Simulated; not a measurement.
Candidate structures and what became of them. SSi2. Multiplicity 1 throughout.

A. linear chain, atoms in the order S-Si-Si
B. linear chain, atoms in the order S-Si-Si
C. zigzag chain, atoms in the order Si-Si-S
D. planar ring, atoms in the order S-Si-Si
E. zigzag chain, atoms in the order S-Si-Si

Pick the start whose final structure lies lowest (PBE/def2-TZVP, restricted as run).

D (final structure: network as at the start; planar, 3 bonds (1 S with 2 neighbours, 2 Si with 2 neighbours); C2v).

|  | first stationary point | final structure | point group | ΔE (kcal/mol) |
|---|---|---|---|---|
| A | minimum | network as at the start; a linear chain S–Si–Si | C∞v | 42.1 |
| B | minimum | network as at the start; a linear chain S–Si–Si | C∞v | 42.1 |
| C | minimum | network as at the start; a linear chain Si–Si–S | C∞v | 42.1 |
| D | minimum | network as at the start; planar, 3 bonds (1 S with 2 neighbours, 2 Si with 2 neighbours) | C2v | 0.0 |
| E | not tested | network as at the start; a linear chain S–Si–Si | C∞v | 42.1 |

ΔE is the electronic energy of the final structure above the lowest one found. Bonds are judged by distance (1.2 times the sum of covalent radii, 1.32 for bridging hydrogen, 1.5 where pieces are held stiffly; atoms across a flat four-ring of two O, N, S or halogen bridges, and doubly bridged s-block atoms, are not joined). An optimiser finds the nearest stationary point, so a lower structure may exist.
The multiplicity was held at 1; other spin states were not compared, and one may lie lower.
A, B, C: This linear structure has bending modes that are not degenerate, as happens for one component of a Π or Δ state; one real determinant describes such a state only in part, and the triplet of the same configuration is expected lower.
E: Another run at this linear structure gives bending modes that are not degenerate, as happens for one component of a Π or Δ state; one real determinant describes such a state only in part, and the triplet of the same configuration is expected lower.
